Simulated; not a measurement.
Reactions of `CC[CH2][SbH2]`.

Gas-phase electronic energies from the program, PBE0-D4/def2-TZVP geometries. CBS: MP2 limit from def2 TZ/QZ plus the TZ coupled-cluster correction, frozen cores. This one scheme is used for every species. Functionals use def2-TZVPP. B3LYP here is the variant with VWN-RPA as its local correlation; programs differ in this. Elements past krypton have def2 core potentials. For Br, Ge, Sb outer-core shells are correlated without core-valence functions, which leaves a few kJ/mol of doubt a bond. Scalar relativity is left out up to krypton. Each species was taken in one conformer, which may not be the lowest.

```tsv
reaction	MP2/CBS(def2) (eV)	B3LYP-D4 (eV)	CCSD/CBS(def2) (eV)	CCSD(T)/CBS(def2) (eV)
`CC[CH2][SbH2]` + `N[SiH3]` → `N[SiH2][SbH2]` + `CCC`	-0.57	-0.63	-0.59	-0.58
`CC[CH2][SbH2]` + `C=NCO` → `C=NC[O][SbH2]` + `CCC`	-0.25	-0.37	-0.27	-0.27
`CC[CH2][SbH2]` + H–F → `CCCF` + `[SbH3]`	0.80	0.40	0.58	0.62
`CC[CH2][SbH2]` + `CCC(C)CC` → `CCCC(CC)CC` + `[CH3][SbH2]`	0.00	-0.02	-0.02	-0.02
`CC[CH2][SbH2]` + `CCN` → `C[CH](N)[SbH2]` + `CCC`	0.03	0.01	0.06	0.05
`CC[CH2][SbH2]` + `[OH][Ge][SH]` → `C[O][Ge][SH]` + `C[CH2][SbH2]`	0.71	0.54	0.67	0.66
`CC[CH2][SbH2]` + `[AlH2][SH]` → `CCC[S][AlH2]` + `[SbH3]`	0.37	0.24	0.33	0.32
`CC[CH2][SbH2]` + `OBF` → `CCOBF` + `[CH3][SbH2]`	0.49	0.31	0.39	0.41
`CC[CH2][SbH2]` + `FBF` → `FB(F)[CH2][SbH2]` + `CC`	-0.67	-0.75	-0.70	-0.69
`CC[CH2][SbH2]` + `O[Si](O)([SiH3])Br` → `CO[Si](O)([SiH3])Br` + `C[CH2][SbH2]`	0.63	0.48	0.58	0.58
```

Largest T1 diagnostic: 0.015, for `C[O][Ge][SH]`.

Wall times of runs on species here (2 to 26 atoms): PBE0-D4/def2-TZVPP single point (26 runs), 0.15 to 7.5 s each on 2 to 6 threads, plus one NVIDIA H100 GPU for 3 of the runs; PBE0-D4/def2-TZVP vibrational analysis (19 runs), 1.2 s to 3 min each on 2 to 4 threads. They ran on various AMD EPYC, Arm Neoverse and Intel Xeon processors (where recorded). Some hosts and some GPUs were shared with other jobs. The program was a development build.
